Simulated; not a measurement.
Values are calculated unless marked as measured or tabulated.
No V, 98 electrons, occupied as [Rn] 5f11 6f1 (not the ground configuration). Level of theory: scalar-relativistic Kohn-Sham, r2SCAN, spin-unpolarised, spherical densities, finite nucleus; meta-GGA in the generalised Kohn-Sham scheme; Fermi nuclear charge, rms radius 5.9 fm (estimated from 0.836 A^(1/3) + 0.57 fm) (a radial shooting solver on a logarithmic mesh with Libxc functionals).

Normalised radial functions P(r) = r R(r), r in bohr:

r,5s,5p,5d
0.001286,0.2446,0.0129,0.0001
0.001771,0.2829,0.0211,0.0002
0.002439,0.3173,0.0344,0.0005
0.003358,0.3399,0.0556,0.0011
0.004625,0.3386,0.0886,0.0026
0.006369,0.2970,0.1384,0.0059
0.008771,0.1969,0.2091,0.0132
0.01208,0.0274,0.3003,0.0289
0.01663,-0.1980,0.3986,0.0610
0.02291,-0.4157,0.4656,0.1223
0.03155,-0.4982,0.4301,0.2272
0.04344,-0.2985,0.2107,0.3775
0.05983,0.1950,-0.1965,0.5300
0.08173,0.6522,-0.5786,0.5630
0.1126,0.5311,-0.5485,0.3096
0.155,-0.3336,0.1216,-0.2598
0.2135,-0.9911,0.8518,-0.7651
0.294,-0.2953,0.5863,-0.5774
0.4048,1.1594,-0.6734,0.3868
0.5575,1.6384,-1.5271,1.2770
0.7677,0.9381,-1.1836,1.2868
1.057,0.2532,-0.4526,0.6999
1.456,0.0305,-0.0857,0.2175
2.005,0.0014,-0.0071,0.0358
2.761,0.0000,-0.0002,0.0025
3.803,0.0000,0.0000,0.0001
5.237,0.0000,0.0000,0.0000
7.211,0.0000,0.0000,0.0000
9.931,0.0000,0.0000,0.0000

5s: eigenvalue -540.89 eV, 4 radial nodes at r = 0.0126, 0.0535, 0.139, 0.314 bohr, <r> = 0.547 bohr, 90 % of the charge inside 0.769 bohr. 5p: eigenvalue -370.65 eV, 3 radial nodes at r = 0.0519, 0.148, 0.346 bohr, <r> = 0.621 bohr, 90 % of the charge inside 0.880 bohr. 5d: eigenvalue -211.61 eV, 2 radial nodes at r = 0.136, 0.362 bohr, <r> = 0.711 bohr, 90 % of the charge inside 1.03 bohr.

The run behind this took 0.17 s (wall time) on one thread (processor not recorded).
